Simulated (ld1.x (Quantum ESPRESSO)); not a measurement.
## astatine (At), TM: configuration errors across variants

- Element: At
- Generator: ld1.x (Quantum ESPRESSO) 7.5
- Type: norm-conserving Troullier–Martins (Kleinman–Bylander form)
- Functional: PBE
- Relativity: fully relativistic
- Frozen core: [Xe] 4f14 5d10
- Valence charge: 7
- Reference configuration: 6s2 6p3.5 (charge +1.5)
- Partial waves: 6s (bound): rc 1.50 bohr; 6p (bound): rc 2.25 bohr; 6d channel at -0.05 Ry: rc 1.85 bohr
- Local potential: the d channel
- Core correction: a·sin(br)/r model core, default radius (core density twice the valence density)

Open shells are filled in proportion to 2j + 1 (rel_dist='average').

All-electron excitation energies from the reference (eV): (1) 6s2 6p5 -19.086; (2) 6s2 6p4 -8.388; (3) 6s2 6p3 10.546; (4) 6s2 6p5.3 -20.827; (5) 6s2 6p1 75.863; (6) 6s2 6p2 38.439; (7) 6s1 6p6 -6.576.

3 further variants failed, have other tests or another functional or relativity, and are left out.

A true bound ghost makes a file unfit for plane-wave use even where its test errors are small: the radial tests pick states by their node count and pass the ghost by.

Errors AE − PS in meV (a dash: test not solved or not reliable):

| change | (1) | (2) | (3) | (4) | (5) | (6) | (7) | bound ghosts |
| --- | --- | --- | --- | --- | --- | --- | --- | --- |
| base | -13 | -2.4 | -3.6 | -16 | -168 | -45 | -20 | s, p1/2, p3/2 |
| wave 6d channel at -0.05 Ry: rc 1.85 bohr becomes 6d channel at -0.05 Ry: rc 1.88 bohr | -14 | -2.4 | -3.7 | -17 | -167 | -45 | -21 | s, p1/2, p3/2 |
| wave 6d channel at -0.05 Ry: rc 1.85 bohr becomes 6d channel at 6.63 Ry: rc 1.85 bohr | -7.4 | -1.6 | -2.9 | -8.3 | -169 | -41 | -19 | s |
| all radii but the core radius scaled by about 1.40 (s 2.10, p 3.14, d 2.58 bohr) | +26 | +3.3 | +3.5 | +36 | +77 | +31 | +2.8 | s |

Question: Give the same row for: local potential all-electron potential smoothed inside 1.20 bohr (lloc = -1).

Answer: -7.7, -1.6, -2.7, -8.9, -146, -37, -19; bound ghosts: s, p3/2, p1/2, d5/2, d3/2.

Time and hardware: 5 timed runs behind this took 1.6 s of wall time each, on one thread (processor not recorded).
